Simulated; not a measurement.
## Energy profile

The step: BHF₂ ([F][BH][F]) + CH₄ → CH₃BF₂ ([CH3][B]([F])[F]) + H₂; bonds formed: B1–C6, H2–H5; bonds broken: B1–H2, H5–C6 (atoms numbered as in the saddle structure below).

B1  (-0.512, -0.472, -0.492)
H2  (-0.223, 0.168, -1.635)
F3  (-0.068, -1.746, -0.603)
F4  (-1.819, -0.256, -0.213)
H5  (0.264, 0.507, -0.744)
C6  (0.478, 0.381, 0.680)
H7  (0.218, 1.417, 0.903)
H8  (0.104, -0.248, 1.492)
H9  (1.557, 0.249, 0.611)
(Å)

Electronic energies by CCSD(T) at an estimated basis limit (MP2 extrapolated from triple and quadruple zeta, plus CCSD(T) − MP2 in triple zeta), on PBE0-D4/def2-TZVP structures; CH$_{5}$BF$_{2}$, closed shell; no counterpoise correction. Basis: def2-TZVPP and def2-QZVPP; cores frozen in the correlated methods. Extrapolation: Hartree–Fock as exp(−7.88 √X), correlation as X^−2.97.

(1) Give the profile in eV, counted from the separated reactants. (Judge from chemistry; the value comes from the calculation.)

No T1 diagnostic of these runs exceeds 0.014. The end structure is not quite a true minimum (one mode of 80i cm⁻¹).

## Answers

(1) By the calculation:
```
                                                                                                                    point      eV
            separated: BHF$_{2}$ (linked as [F][BH][F]; B1, H2, F3, F4; singlet) + CH$_{4}$ (H5, C6, H7, H8, H9; singlet)   0.000
                                                                                                          start structure  -0.049
                                                                                                                   saddle   2.250
                                                                                                            end structure   0.115
separated: CH$_{3}$BF$_{2}$ (linked as [CH3][B]([F])[F]; B1, F3, F4, C6, H7, H8, H9; singlet) + H$_{2}$ (H2, H5; singlet)   0.144
```

For scale, one of the runs: CCSD(T)/def2-TZVPP, 194 basis functions, launched by `dft run in.yaml --threads 4 --pin off --events-out ev --progress --plain --max-ram 9574MiB`. Hardware: 4 CPU threads of an Arm Neoverse N1, shared host. Wall time 66 s; peak host memory 2.4 GiB.
